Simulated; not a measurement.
A set of 12 reactions (ligand exchange), with CCSD(T)/CBS values in kJ/mol:

```json
{"reaction": "`N#[C][GeH]([F])[F]` + HCl → `N#[C][GeH]([F])[Cl]` + H–F", "ΔE": "-12.2"}
{"reaction": "`[CH3][InH][PH2]` + PH₃ → `PP` + `[CH3][InH2]`", "ΔE": "63.0"}
{"reaction": "`[SiH3]CC[SiH2]Cl` + `N[SiH2][SiH3]` → `[SiH3][SiH2]N[SiH2]Cl` + `CC[SiH3]`", "ΔE": "-78.0"}
{"reaction": "`N[Si]1(Cl)CO1` + `O[SiH3]` → `[SiH3]O[Si]1(Cl)CO1` + NH₃", "ΔE": "-52.0"}
{"reaction": "`CO[SiH]([SiH3])Cl` + `N=C(N)[SeH]` → `N=C(N)[Se][SiH3]` + `CO[SiH2]Cl`", "ΔE": "-67.1"}
{"reaction": "`N[Si](N)(O)[SiH3]` + NH₃ → `N[Si](N)(N)O` + SiH₄", "ΔE": "-79.8"}
{"reaction": "`[Br][InH2]` + `CC(C)(C)N` → `CC(C)(C)[NH][InH2]` + HBr", "ΔE": "121.5"}
{"reaction": "`FC(F)[O][ZnH]` + `[OH][GeH3]` → `[ZnH][O][GeH3]` + `OC(F)F`", "ΔE": "11.0"}
{"reaction": "`BN(C)[SiH3]` + `COB(O)O` → `COB(O)O[SiH3]` + `BNC`", "ΔE": "-40.7"}
{"reaction": "`O[SiH](O)C[SiH](Cl)Cl` + `[NH2][GeH2][Cl]` → `[Cl][GeH2][NH][SiH](Cl)Cl` + `C[SiH](O)O`", "ΔE": "-47.4"}
{"reaction": "`F[SiH]1[SiH2]S1` + NH₃ → `N[SiH]1[SiH2]S1` + H–F", "ΔE": "70.5"}
{"reaction": "`N=C[CH2][SnH3]` + `N=C=O` → `O=C=[N][SnH3]` + `CC=N`", "ΔE": "-58.5"}
```

Gas-phase electronic energies from the program, PBE0-D4/def2-TZVP geometries. CCSD(T)/CBS is the MP2 limit (def2-TZVPP, def2-QZVPP) plus CCSD(T) − MP2 in def2-TZVPP, frozen cores. This one scheme is used for every species. DFT in def2-TZVPP. B3LYP here is the variant with VWN-RPA as its local correlation; programs differ in this. def2 core potentials past Kr. For Br, Ge, In, Se, Sn outer-core shells are correlated without core-valence functions, which leaves a few kJ/mol of doubt a bond. Scalar relativity is left out up to krypton. Each species was taken in one conformer, which may not be the lowest.

Give the mean, mean absolute and largest difference (level minus CCSD(T)/CBS, kJ/mol) for: PBE-D4, PBE0-D4, ωB97X-V, B2PLYP, B3LYP, HF/def2-TZVPP, MP2/def2-TZVPP, CCSD/def2-TZVPP, CCSD(T)/def2-TZVPP, HF/def2-QZVPP, MP2/def2-QZVPP, HF/CBS(def2), MP2/CBS(def2), CCSD/CBS(def2). (An estimate is asked.)

The calculation gave: 
```csv
level,mean,mean absolute,largest
PBE-D4,5.7,7.0,21.5
PBE0-D4,3.8,5.7,12.5
ωB97X-V,2.2,4.3,9.9
B2PLYP,0.9,3.7,9.2
B3LYP,3.0,5.7,17.7
HF/def2-TZVPP,-1.5,14.1,46.6
MP2/def2-TZVPP,-1.6,3.0,-7.4
CCSD/def2-TZVPP,0.2,2.8,6.5
CCSD(T)/def2-TZVPP,0.2,1.5,5.1
HF/def2-QZVPP,-1.8,14.8,45.6
MP2/def2-QZVPP,-1.8,3.1,-9.3
HF/CBS(def2),-1.9,14.9,45.5
MP2/CBS(def2),-1.8,3.4,-10.6
CCSD/CBS(def2),0.0,1.9,6.9
```

The largest T1 diagnostic in the set is 0.018, for `N=C=O` (customary mark 0.02).

CCSD(T)/CBS is a level of theory with its own doubt, and the functionals carry their triple-zeta basis error, so these figures describe this set and don't rank the functionals.

Wall times of runs on species here (2 to 18 atoms): PBE-D4/def2-TZVPP single point (45 runs), 0.2 to 14 s each on 2 to 4 threads, plus one NVIDIA H100 GPU for 6 of the runs; wB97X-V/def2-TZVPP single point (45 runs), 0.4 to 26 s each on 2 to 4 threads, plus one NVIDIA H100 GPU for 6 of the runs; CCSD(T)/def2-TZVPP single point (43 runs), 0.25 s to 11 min each on 2 to 4 threads, plus one NVIDIA H100 GPU for 8 of the runs; PBE0-D4/def2-TZVP vibrational analysis (33 runs), 1.2 s to 6.3 min each on 2 to 4 threads. They ran on various AMD EPYC, Arm Neoverse and Intel Xeon processors (where recorded). Some hosts and some GPUs were shared with other jobs. The program was a development build.
